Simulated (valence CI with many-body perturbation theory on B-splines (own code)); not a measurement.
# Sg⁷³⁺ in brief

Method: configuration interaction combined with many-body perturbation theory (CI+MBPT): five valence electrons over a frozen Dirac-Fock core [Ar] 3d10, a basis of 11 s, 11 p, 10 d, 8 f, 5 g, 2 h functions for each j, with the one-electron correlation potential Σ1, the two-electron term Σ2, the three-electron term Σ3, Breit, model QED; selected CI, second order for the rest, scaled by the run's own slope (own B-spline code, finite nucleus).

The last digits are not significant, and no measured levels were compared; by estimate large intervals hold to a few tenths of a per cent, small ones and those within an open d or f shell to about a per cent. Among the levels kept, up to 2200 cm⁻¹ of a level comes from second order outside the variational space, and about a tenth of that is noise between levels of different J, which matters for small intervals.

Levels are named by their leading jj configuration (3d3/2^4 stands for four electrons in 3d with j = 3/2), which in mixed levels can hold well under half, so a name can repeat and another be missing.

Rates and lifetimes use the calculated energies. Strong lines usually hold to 10 to 20 %, long lifetimes can be off by a factor of two.

Task: What is the ground level?

Result: (4s^2 4p1/2^2 4p3/2) J=3/2, composition 49 % 4s2.4p3 2P° + 28 % 4s2.4p3 2D° + 23 % 4s2.4p3 4S°, g = 1.328.

Task: What is the ionisation energy?

Result: 5681.4 eV; NIST lists 5680 ± 90 eV (theoretical).

Task: Name the longest-lived excited levels whose lifetime is computed, and their main decay.

Result: (4s^2 4p1/2 4p3/2 4d5/2) J=9/2 at 1086.5 eV lives 1.58 ns, mostly by E2 to (4s^2 4p1/2^2 4d5/2) J=5/2; (4s^2 4p1/2 4p3/2^2) J=1/2 at 695.2 eV lives 546 ps, mostly by M1 to (4s^2 4p1/2^2 4p3/2) J=3/2; (4s^2 4p1/2 4p3/2^2) J=3/2 at 675.3 eV lives 362 ps, mostly by M1 to (4s^2 4p1/2^2 4p3/2) J=3/2.

Task: Where does the other parity begin?

Result: At (4s^2 4p1/2^2 4d3/2) J=3/2, 274.6 eV.

Task: Among levels below 1892.3 eV, which E1 lines absorb most strongly from the ground level?

Result: to (4s^2 4p1/2 4p3/2 4d3/2) J=5/2 at 1.263 nm, f = 0.914; to (4s^2 4p1/2 4p3/2 4d3/2) J=3/2 at 1.258 nm, f = 0.897; to (4s 4p1/2^2 4p3/2^2) J=3/2 at 1.382 nm, f = 0.376.

Task: How well does LS coupling describe the low levels?

Result: Among the lowest 20 levels the leading LS term, summed over configurations, holds 55 % on average. For single configurations the figures are 54 % in LS and 98 % in jj coupling. Terms mix most in the J = 5/2 level at 416.9 eV, where the leading one holds 36 %.

Run time: the run behind this took 5.1 min of wall time on one thread of Arm Neoverse V1. The host was shared with other jobs, which can slow a run.
